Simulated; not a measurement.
Results of a calculation; reference values are marked as such.
Problem. The mean radii <r> (bohr) of the occupied orbitals of an atom or ion are listed with their occupations. Code: a radial shooting solver on a logarithmic mesh with Libxc functionals. Model: non-relativistic Kohn-Sham, TPSS, spin-polarised, spherical densities, point nucleus; meta-GGA in the generalised Kohn-Sham scheme.

| orbital | occ. | <r> |
|---|---|---|
| 1s down | 1 | 0.01526 |
| 1s up | 1 | 0.01526 |
| 2s up | 1 | 0.06368 |
| 2s down | 1 | 0.06368 |
| 2p up | 3 | 0.05366 |
| 2p down | 3 | 0.05366 |
| 3s up | 1 | 0.1572 |
| 3s down | 1 | 0.1572 |
| 3p up | 3 | 0.1488 |
| 3p down | 3 | 0.1488 |
| 3d up | 5 | 0.1285 |
| 3d down | 5 | 0.1285 |
| 4s up | 1 | 0.3251 |
| 4s down | 1 | 0.3252 |
| 4p up | 3 | 0.3224 |
| 4p down | 3 | 0.3225 |
| 4d up | 5 | 0.3137 |
| 4d down | 5 | 0.3138 |
| 4f up | 7 | 0.2908 |
| 4f down | 6 | 0.2910 |

Name the element and its charge. Open shells, if any, are filled with parallel spins first.

Solution. Z = 99, einsteinium, charge +40: Es40+ in [Kr] 4d10 4f13. The 1s radius gives Z: for a bare nucleus <r> = 1.5/Z, 0.01515 bohr for Z = 99, and screening makes it slightly larger (0.01526 here). The occupations add up to 59, and the charge is Z minus that.

Cost: the calculation behind this needed 0.19 s (wall time) on one thread (processor not recorded).
